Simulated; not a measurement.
Reactions of C2H2N2Si (`N#C[SiH2]C#N`).

Gas-phase electronic energies from the program, PBE0-D4/def2-TZVP geometries. CCSD(T)/CBS is the MP2 limit (def2-TZVPP, def2-QZVPP) plus CCSD(T) − MP2 in def2-TZVPP, frozen cores. This one scheme is used for every species. Functionals use def2-TZVPP. B3LYP here is the variant with VWN-RPA as its local correlation; programs differ in this. For Ga outer-core shells are correlated without core-valence functions, which leaves a few kJ/mol of doubt a bond. Scalar relativity is left out up to krypton. One conformer a species, not always the lowest.

```
                                                           reaction  CCSD(T)/CBS(def2) (kJ/mol)
                      `N#C[SiH2]C#N` + `CF` → `N#C[SiH2]CF` + `C#N`                          46
                        `N#C[SiH2]C#N` + H₂O → `N#CO` + `N#C[SiH3]`                           ?
                    `N#C[SiH2]C#N` + `C#C` → `C#C[SiH2]C#N` + `C#N`                         -10
`N#C[SiH2]C#N` + `N#[C][GaH][F]` → `N#C[SiH](C#N)C#N` + `[F][GaH2]`                           ?
                       `N#C[SiH2]C#N` + HCl → `N#C[SiH2]Cl` + `C#N`                         -63
            `N#C[SiH2]C#N` + `N[SiH3]` → `N#C[SiH2]N[SiH3]` + `C#N`                         -42
      `N#C[SiH2]C#N` + `FCc1ccccc1` → `N#C[SiH2]CF` + `N#Cc1ccccc1`                          22
```

(1) Fill in the missing values. (Best estimate.)

Largest T1 diagnostic: 0.015, for `N#[C][GaH][F]`.

Answers

(1) Computed: `N#C[SiH2]C#N` + H₂O → `N#CO` + `N#C[SiH3]`: +119.9 kJ/mol; `N#C[SiH2]C#N` + `N#[C][GaH][F]` → `N#C[SiH](C#N)C#N` + `[F][GaH2]`: +27.9 kJ/mol.

Wall times of runs on species here (2 to 15 atoms): PBE0-D4/def2-TZVPP single point (18 runs), 0.2 to 12 s each on 2 to 4 threads, plus one NVIDIA H100 GPU for one of the runs; PBE0-D4/def2-TZVP vibrational analysis (18 runs), 0.8 s to 10 min each on 2 to 4 threads, plus one NVIDIA H100 GPU for one of the runs. They ran on various AMD EPYC and Arm Neoverse processors (where recorded). Some hosts and some GPUs were shared with other jobs. The program was a development build.
